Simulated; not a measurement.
The tantalum ion Ta4+, configuration [Xe] 4f14 5d1.

All-electron calculation, scalar-relativistic Kohn-Sham, LDA (Slater exchange, Perdew-Zunger correlation), spin-polarised, spherical densities, point nucleus; open shells are filled with parallel spins first (spin-orbit coupling, left out, can overturn this in heavy ions). Program: a radial shooting solver on a logarithmic mesh with Libxc functionals.

Energy parts (eV):
part                       energy
total                  -424287.99
kinetic                 466147.39
electron-nucleus      -1045248.48
Hartree                 163103.36
exchange-correlation     -8290.26

Orbitals (lengths in bohr, moments of r in powers of bohr; <r^-3> diverges for s and p1/2; r(max) is where P^2 peaks; r(90%) holds 90 % of the orbital's charge):
orbital  occ.  eigenvalue (eV)      <r^2>  r(90%)  <r^-3>   r(max)
1s down     1        -67357.50  0.0004791  0.0340       -  0.01168
1s up       1        -67357.50  0.0004791  0.0340       -  0.01168
2s up       1        -11609.32   0.007382   0.122       -  0.06689
2s down     1        -11609.27   0.007382   0.122       -  0.06689
2p up       3        -10182.64   0.006087   0.115   18730  0.05478
2p down     3        -10182.60   0.006087   0.115   18730  0.05478
3s up       1        -2691.679    0.04803   0.301       -   0.1888
3s down     1        -2691.660    0.04803   0.301       -   0.1888
3p up       3        -2267.425    0.04871   0.307    4154   0.1866
3p down     3        -2267.404    0.04871   0.307    4154   0.1866
3d up       5        -1771.627    0.04041   0.288   537.3   0.1519
3d down     5        -1771.593    0.04041   0.288   537.2   0.1519
4s up       1        -581.9574     0.2380   0.659       -   0.4289
4s down     1        -581.9117     0.2379   0.659       -   0.4289
4p up       3        -442.7363     0.2710   0.710   961.7   0.4497
4p down     3        -442.6901     0.2710   0.710   961.6   0.4497
4d up       5        -264.5453     0.3178   0.786   105.8   0.4614
4d down     5        -264.4871     0.3176   0.786   105.9   0.4614
5s up       1        -115.4580      1.336    1.57       -   0.9859
5s down     1        -114.9857      1.331    1.56       -   0.9848
5p up       3         -81.2177      1.802    1.84   139.7    1.117
5p down     3         -80.6067      1.793    1.83   140.9    1.115
4f up       7         -67.4097     0.5103    1.06   17.36   0.4404
4f down     7         -67.2802     0.5069    1.06   17.40   0.4403
5d up       1         -41.8310      3.417    2.58   8.822    1.461
5d down     0         -41.0407      3.418    2.58   8.894    1.456
6s up       0         -37.2302      6.923    3.52       -    2.326
6s down     0         -36.5125      7.009    3.55       -    2.331
6p up       0         -28.6842      9.583    4.15   28.09    2.743
6p down     0         -28.1210      9.777    4.20   27.17    2.759
6d up       0         -18.2591      17.84    5.69   2.220    3.793
6d down     0         -17.9916      18.32    5.76   2.130    3.840
5f up       0         -16.9150      13.21    5.06  0.4766    2.961
5f down     0         -16.4430      13.96    5.21  0.4312    3.046

The highest occupied level is 5d up at -41.831 eV. Spin moment in Bohr magnetons: 1. The density falls to 0.001 e/bohr^3 at r = 3.06 bohr.

Run time: the run behind this took 0.42 s (wall time) on one thread (processor not recorded).
